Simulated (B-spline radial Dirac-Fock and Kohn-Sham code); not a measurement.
Calculated with a radial B-spline solver, using ΔSCF Dirac-Fock with Breit, self-energy and vacuum polarisation, finite nucleus, configuration average. Free neutral atoms.

**Question.** Order these X-ray lines by photon energy, lowest first.
A. Sb Lℓ
B. Cs Lβ3
C. Sn Lα2
D. Fm Mζ1
E. Bk Mα2
F. Er Lη

**Answer.** D (3110.0 eV), A (3185.7 eV), C (3436.3 eV), E (3616.8 eV), B (4719.6 eV), F (7040.9 eV).
